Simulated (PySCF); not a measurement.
## How many f electrons in ThC?

Unrestricted PBE0; basis Th ANO-RCC-VDZP, C ANO-RCC-VDZP; spin-free X2C with a Gaussian nucleus; PySCF 2.14. The search starts from ions with several 5f fillings and holds each by maximum overlap.

The lowest solution of each spin and filling, followed along the bond (rough minima from three points):

```tsv
2Ms+1	5f population	⟨S²⟩ at the start	R at minimum (Å)	Te (eV)
3	0.21	2.01	1.98	0.00
1	0.21	1.12	1.99	0.08
```

Solutions at the starting distance of 2.116 Å, counted from the lowest; the search is not exhaustive:

```csv
2Ms+1,5f population,E (eV),⟨S²⟩,⟨Lz²⟩,μ (D)
3,0.21,0.00,2.01,0.0,-5.50
1,0.21,0.02,1.12,0.0,-5.24
3,0.24,0.24,2.52,2.2,-3.58
3,0.25,0.32,2.38,1.9,-3.65
1,0.24,0.69,2.05,5.0,-4.52
3,0.23,0.96,2.02,4.0,-6.78
3,0.25,1.15,3.02,5.1,-4.12
5,1.21,4.15,6.01,10.0,-4.74
5,1.19,4.26,6.01,5.1,-4.90
1,1.21,5.04,1.03,10.0,-5.14
```

Partly filled real f orbitals mix terms, so no term symbols are given. A positive dipole means Th(−)C(+).

Spin–orbit coupling is left out, which matters for elements this heavy, above all for dissociation energies. Counting both spins, an empty level lies below a filled one in some of these solutions, because spin and occupation are held. The state is the lowest single determinant that the PBE0 search found; with open d or f shells the true ground state can be another one.

Timing: a run of the PySCF calculation behind this (2 atoms in its input) took 6.5 min (wall time) on 2 threads of Arm Neoverse V2. The host was shared with other jobs, which can slow a run.
